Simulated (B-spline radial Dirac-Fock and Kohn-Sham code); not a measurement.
# Compton profile of Md⁸⁷⁺

System: the Md⁸⁷⁺ ion, configuration 1s2 2s2 2p6 3s2 3p2.

The run's input, task.json:

```json
{"items": [{
  "Z": 101,
  "q": 87,
  "cfg": [[1, 0, 2], [2, 0, 2], [2, 1, 6], [3, 0, 2], [3, 1, 2]],
  "A": 258,
  "rrms": 5.8921,
  "do": ["scatter"],
  "s": [0.0, 0.05, 0.1, 0.15, 0.2, 0.25, 0.3, 0.35, 0.4, 0.45, 0.5, 0.6, 0.7, 0.8, 0.9, 1.0, 1.1, 1.2, 1.4, 1.6, 1.8, 2.0, 2.5, 3.0, 3.5, 4.0, 5.0, 6.0],
  "pz": [0, 0.1, 0.2, 0.3, 0.4, 0.5, 0.6, 0.8, 1.0, 1.2, 1.4, 1.6, 1.8, 2.0, 2.5, 3.0, 4.0, 5.0, 7.0, 10.0, 15.0, 20.0, 30.0, 40.0, 60.0, 100.0],
  "hv_scatter": [1000, 5000, 10000, 17479.3, 20000, 30000, 50000, 100000]
}]}
```

Run with: `python xray_run.py task.json out`

The computed values come from an atomic code on a B-spline grid: the impulse approximation on relativistic Hartree-Fock (Dirac-Fock) wave functions, averaged over the configuration. pz is in atomic units of momentum; subshell profiles are per electron, for a selection of subshells; open shells are spread over both j values by their weights.

```csv
pz,J total,J 2s1/2,J 2p3/2,J 3s1/2,J 3p3/2
5,0.2582,0.0215,0.0134,0.0353,0.0294
7,0.2376,0.0204,0.0134,0.0274,0.0280
10,0.2029,0.0183,0.0132,0.0165,0.0237
15,0.1517,0.0141,0.0126,0.00620,0.0133
20,0.1175,0.00986,0.0114,0.00413,0.00552
30,0.07629,0.00386,0.00804,0.00336,0.00170
40,0.04803,0.00133,0.00481,0.00137,0.00158
60,0.01981,0.000543,0.00141,0.000164,0.000623
100,0.005681,0.000398,0.000133,0.000111,5.75e-05
```

Task: What is the peak value J(0), and which subshell contributes most to it?

Result: J(0) = 0.2832. The 3s1/2 subshell gives the largest part, 32 %.

Mean momentum ⟨p⟩ by subshell (a.u.): 1s1/2 135, 2s1/2 48.5, 2p1/2 62.1, 2p3/2 46.9, 3s1/2 25.6, 3p1/2 30.1, 3p3/2 25.7.
